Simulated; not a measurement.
Total energies of C5H12O2Si, SMILES `C=CC[SiH](OC)OC`.

Cartesian coordinates in Å:
```
C 1.025 -0.239 3.021
C 1.046 0.547 1.951
C -0.149 1.112 1.266
Si -0.559 0.112 -0.256
O 0.745 -0.105 -1.226
C 1.587 -1.231 -1.227
O -1.688 0.959 -1.077
C -2.242 0.530 -2.300
H 0.094 -0.503 3.514
H 1.938 -0.639 3.446
H 2.007 0.780 1.495
H -1.025 1.104 1.922
H 0.022 2.146 0.951
H -1.063 -1.243 0.114
H 1.055 -2.139 -0.921
H 2.433 -1.085 -0.548
H 1.974 -1.379 -2.238
H -2.693 -0.466 -2.210
H -1.484 0.501 -3.088
H -3.022 1.236 -2.589
```

Charge 0, multiplicity 1. The geometry is a stationary point of PBE0-D4/def2-TZVP. It is one conformer, not always the lowest. Basis def2-TZVPP.

RPA on PBE orbitals: Hartree–Fock energy of these orbitals -635.11522 Eh, correlation -2.35692 Eh (frozen core).

```
 functional  energy without D4 (Eh)  D4 term (kJ/mol)
LDA (SPW92)              -633.79695                 –
     revPBE              -637.71936            -137.3
     r2SCAN              -637.67860             -12.6
       PBE0              -637.37153             -38.7
      B3LYP              -637.93643             -71.3
    r2SCAN0              -637.63609             -14.5
  CAM-B3LYP              -637.75057             -39.2
    LC-ωPBE              -637.59574                 –
    ωB97X-V              -637.75253                 –
   PBE-QIDH              -637.24299                 –
```

Problem. Give the same for PBE, BLYP, B97M-V, r2SCANh, HSE06 (plane-wave form), BHLYP, ωB97M-V, B2PLYP. (Estimate.)

Solution. The program gave:
```csv
functional,energy without D4 (Eh),D4 term (kJ/mol)
PBE,-637.30859,-45.1
BLYP,-637.76179,-97.0
B97M-V,-637.79050,–
r2SCANh,-637.66088,-13.2
HSE06 (plane-wave form),-637.34599,-36.0
BHLYP,-637.70767,-52.8
ωB97M-V,-637.73128,–
B2PLYP,-637.50025,–
```

B3LYP takes the VWN-RPA correlation (the form of Gaussian; ORCA's B3LYP/G). HSE06 is the plane-wave form, built on full-range PBE exchange. The double hybrids freeze the cores in their second-order part.

LC-ωPBE has ω = 0.4 bohr⁻¹.

Wall times of runs on this molecule (20 atoms): LC-wPBE/def2-TZVPP single point, 9.5 s; PBE0-D4/def2-TZVPP single point, 9.5 s; B97M-V/def2-TZVPP single point, 11 s; wB97X-V/def2-TZVPP single point, 11 s; wB97M-V/def2-TZVPP single point, 12 s; PBE0-D4/def2-TZVP relaxation, 71 s. They ran on one NVIDIA H100 GPU, with 3 threads (processor not recorded). Some GPUs were shared, so the times are rough. The program was a development build.
